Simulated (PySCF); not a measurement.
Computed shifts of a molecule C2H3BF2O, PBE0/pcSseg-1 run with PySCF, GIAO, gas phase, one fixed geometry (Cs), equivalent protons averaged, fluorines listed site by site with no averaging over any internal rotation, in ppm (number of nuclei): ¹³C: 228.1 (1), 41.4 (1). ¹⁹F: -91.0 (1), -93.7 (1). ¹H: 2.81 (3). References: ¹³C against TMS (σ = 186.3 ppm); ¹⁷O against H2O (σ = 334.2 ppm); ¹¹B against BF3 (σ = 88.8 ppm); ¹⁹F against CFCl3 (σ = 167.2 ppm); ¹H against TMS (σ = 31.56 ppm), references at their B3LYP-D3(BJ)/def2-TZVP geometries, non-relativistic. Geometry: ωB97X-D3(BJ)/def2-SVP. Other conformers were not sampled.

Identify the compound among the candidates.
A) O=CB(F)CF
B) CC(=O)B(F)F
C) O=CCB(F)F
D) FB1OC[C@H]1F

B, CC(=O)B(F)F
